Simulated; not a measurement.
Rf IV, 101 electrons, occupied as [Rn] 5f14 7s1 (the NIST ground configuration). All-electron calculation, scalar-relativistic Kohn-Sham, LDA (Slater exchange, Perdew-Wang correlation), spin-unpolarised, spherical densities, finite nucleus; Fermi nuclear charge, rms radius 5.95 fm (estimated from 0.836 A^(1/3) + 0.57 fm). Program: a radial shooting solver on a logarithmic mesh with Libxc functionals.

Normalised radial functions P(r) = r R(r), r in bohr:

```
   r/bohr * 5d, o 6p (the largest magnitude, 1.41, reaches the edge; | marks zero, & curves that meet)
 0.002281                             &
 0.002655                             &
 0.003091                             &
 0.003628                             *o
 0.004223                             *o
 0.004916                             *o
 0.005769                             *o
 0.006716                             *o
 0.007882                             * o
 0.009176                             * o
  0.01068                             * o
  0.01254                             |* o
  0.01459                             |* o
  0.01699                             |* o
  0.01994                             | * o
  0.02321                             |  *o
  0.02702                             |   &
  0.03171                             |  o *
  0.03691                             |  o  *
  0.04332                             |o      *
  0.05043                             o        *
  0.05871                           o |         *
  0.06889                          o  |          *
   0.0802                        o    |          *
  0.09337                        o    |        *
   0.1096                         o   |     *
   0.1276                           o |*
   0.1497                        *    |o
   0.1743                   *         |   o
   0.2029              *              |     o
   0.2381             *               |      o
   0.2771                 *           |   o
   0.3226                        *    o
   0.3786                        o    |    *
   0.4408                    o        |              *
   0.5131                   o         |                      *
   0.6022                      o      |                          *
    0.701                             o                         *
   0.8227                             |      o              *
   0.9577                             |             o *
    1.115                             |          *      o
    1.308                             |     *            o
    1.523                             |  *             o
    1.773                             |*            o
    2.081                             *         o
    2.422                             *     o
     2.82                             *  o
    3.309                             * o
    3.853                             *o
    4.521                             &
    5.263                             &
    6.128                             &
    7.191                             &
    8.371                             &
```

5d: eigenvalue -198.09 eV, 2 radial nodes at r = 0.132, 0.351 bohr, <r> = 0.688 bohr, 90 % of the charge inside 0.997 bohr. 6p: eigenvalue -61.791 eV, 4 radial nodes at r = 0.0504, 0.143, 0.322, 0.708 bohr, <r> = 1.43 bohr, 90 % of the charge inside 2.06 bohr.

The run behind this needed 0.15 s of wall time on one thread (processor not recorded).
